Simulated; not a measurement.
Consider the substitution at a C–N bond: `[SiH3]NCBCl` + H₂S → `SCBCl` + `N[SiH3]`.

Gas-phase electronic energies from the program, PBE0-D4/def2-TZVP geometries. CCSD(T)/CBS adds triple-zeta CCSD(T) − MP2 to the extrapolated MP2 energy (def2 sets, frozen cores). This one scheme is used for every species. Functionals use def2-TZVPP. One conformer a species, not always the lowest.

```
         level  ΔE (kcal/mol)  difference from CCSD(T)/CBS
       PBE0-D4           -7.3                          0.4
       ωB97X-V           -7.1                          0.6
       ωB97M-V           -7.3                          0.4
           PBE           -7.9                         -0.2
          PBE0           -8.0                         -0.3
 HF/def2-TZVPP           -8.1                         -0.4
MP2/def2-TZVPP           -8.1                         -0.4
MP2/def2-QZVPP           -8.5                         -0.8
  HF/CBS(def2)           -8.1                         -0.4
CCSD/CBS(def2)           -7.7                          0.0
   CCSD(T)/CBS           -7.7                            0
```

Largest T1 diagnostic among the species: 0.011.

The D4 term adds +1.1 kcal/mol with B3LYP and +0.7 kcal/mol with PBE0; it sums over pairs of atoms, weighted by their polarisabilities, and B3LYP, whose exchange is more repulsive, gets the larger term.

B3LYP here is the variant with VWN-RPA as its local correlation; programs differ in this.

CCSD(T)/CBS has its own doubt, a few kJ/mol and more with outer-core shells, so smaller differences from it don't rank the levels.

Wall-clock times of runs on species here (3 to 12 atoms): PBE0-D4/def2-TZVPP single point (4 runs), 0.25 to 5 s each; wB97M-V/def2-TZVPP single point (4 runs), 0.7 to 17 s each; PBE0-D4/def2-TZVP vibrational analysis (3 runs), 2.9 s to 2.8 min each; CCSD(T)/def2-TZVPP single point (4 runs), 0.3 to 98 s each. They ran on 2 to 4 threads of various Arm Neoverse and Intel Xeon processors (where recorded). Some hosts were shared with other jobs. The program was a development build.
